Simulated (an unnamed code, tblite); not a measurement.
Removing and adding an electron: Cu(NH3)(OMe) (CH₆CuNO). Total charge 0; singlet. Geometry: PBE-D4/def2-SVP. The unnamed code, gas phase; energy differences of separate SCF runs; the oxidised species was run as a doublet alone; the reduced species was run as a doublet alone.

```
atom    x (Å)    y (Å)    z (Å)
 Cu1  -0.0352  -0.4142  -0.4674
  N2  -1.4944  -1.2039  -1.4419
  H3  -1.9393  -0.5407  -2.0955
  H4  -2.2411  -1.5457  -0.8172
  H5  -1.1919  -2.0136  -2.0067
  O6   1.4233   0.2199   0.3457
  C7   1.3644   1.1499   1.3711
  H8   0.9291   2.1492   1.0852
  H9   2.3984   1.3761   1.7451
 H10   0.7867   0.8230   2.2815
```

The xTB rows come from tblite. Correlated methods freeze 12 core orbitals. In CCSD on the charge 1 doublet the largest single amplitude is 0.21, so its Hartree–Fock determinant may place the open shell otherwise than the density functionals do.

(1) Estimate orbital energies and vertical ionisation energies and electron affinities at: GFN1-xTB; GFN2-xTB; HF/def2-TZVP; PBE-D4/def2-TZVP; PBE-D4/def2-TZVPD; r2SCAN-D4/def2-TZVP; r2SCAN-D4/def2-TZVPD; PBE0-D4/def2-TZVP; PBE0-D4/def2-TZVPD; MP2/def2-TZVP; CCSD/def2-TZVP; CCSD(T)/def2-TZVP.

Answers

(1) 
| level | −HOMO (eV) | vertical IE (eV) | −LUMO (eV) | vertical EA (eV) | HOMO–LUMO gap (eV) | IE − EA (eV) | remarks |
| --- | --- | --- | --- | --- | --- | --- | --- |
| GFN1-xTB | 9.89 | 12.86 | 5.37 | 1.94 | 4.52 | 10.91 | – |
| GFN2-xTB | 8.56 | 12.04 | 2.17 | -0.07 | 6.39 | 12.11 | – |
| HF/def2-TZVP | – | 5.95 | – | – | – | – | – |
| PBE-D4/def2-TZVP | 3.83 | 7.26 | 1.51 | – | 2.32 | – | – |
| PBE-D4/def2-TZVPD | 4.00 | – | 1.77 | -0.03 | 2.23 | – | HOMO above zero (-1 doublet) |
| r2SCAN-D4/def2-TZVP | 4.02 | 7.21 | 0.94 | – | 3.08 | – | – |
| r2SCAN-D4/def2-TZVPD | 4.15 | – | 1.19 | -0.10 | 2.96 | – | HOMO above zero (-1 doublet) |
| PBE0-D4/def2-TZVP | 5.26 | 7.34 | 0.71 | – | 4.55 | – | – |
| PBE0-D4/def2-TZVPD | 5.38 | – | 1.06 | -0.12 | 4.32 | – | HOMO above zero (-1 doublet) |
| MP2/def2-TZVP | – | 8.04 | – | – | – | – | – |
| CCSD/def2-TZVP | – | 7.39 | – | – | – | – | – |
| CCSD(T)/def2-TZVP | – | 7.50 | – | – | – | – | – |

   A HOMO above zero means that the electron is unbound at that level or that self-interaction error raises the level; the energy of removing that electron tells which. Raw xTB energy differences between charge states are shifted by several eV; the methods need an empirical correction for them. A negative affinity means that the extra electron isn't bound; its size then hangs on the basis.

Timing: runs behind this (inputs of 10 atoms), wall time on AMD EPYC 7R13, plus one NVIDIA H100 GPU for 2 of the runs. Among them: PBE-D4/def2-TZVP single point in the unnamed code (2 runs), 2.3 to 4.8 s each on 2 threads; PBE-D4/def2-TZVPD single point in the unnamed code (2 runs), 3.4 to 6 s each on 2 threads; PBE0-D4/def2-TZVP single point in the unnamed code (2 runs), 4 to 14 s each on 2 threads; PBE0-D4/def2-TZVPD single point in the unnamed code (2 runs), 5.5 to 12 s each on 2 threads; r2SCAN-D4/def2-TZVPD single point in the unnamed code (2 runs), 6 to 14 s each on 2 threads. Each time covers all that its run computed. The hosts and some GPUs were shared, and the unnamed code was a development build.
